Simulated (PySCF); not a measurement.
stibine (H3Sb), singlet, geometry from GFN2-xTB (all electrons, no relativity).

PySCF was given this input:
```python
from pyscf import gto, scf, mcscf, mp
import numpy

mol = gto.M(
    atom='''
Sb   -0.00092814   -0.00020172    0.05507041
H    -0.85857769   -1.03979226   -0.95475432
H    -0.45042441    1.28241275   -0.93936937
H     1.35633723   -0.23233283   -0.91446716
''',
    basis='sto-3g',
    verbose=4,
)

mf = scf.RHF(mol)
mf.kernel()
mc = mcscf.CASSCF(mf, 4, 6)
mc.fix_spin_(ss=0.0)
noons, natorbs = mcscf.addons.make_natural_orbitals(mp.MP2(mf).run())
mc.kernel(natorbs)
occ = numpy.linalg.eigvalsh(mc.fcisolver.make_rdm1(mc.ci, mc.ncas, mc.nelecas))[::-1]
ss = mc.fcisolver.spin_square(mc.ci, mc.ncas, mc.nelecas)[0]
print('natural occupations', occ.round(4), ' <S^2>', round(ss, 4))
```

**Question.** What does this run give for the number of basis functions, SCF-reference HOMO-LUMO gap, nuclear repulsion energy?

**Answer.** 
- number of basis functions: 30
- SCF-reference HOMO-LUMO gap: 16.28 eV
- nuclear repulsion energy: 48.7500 Eh
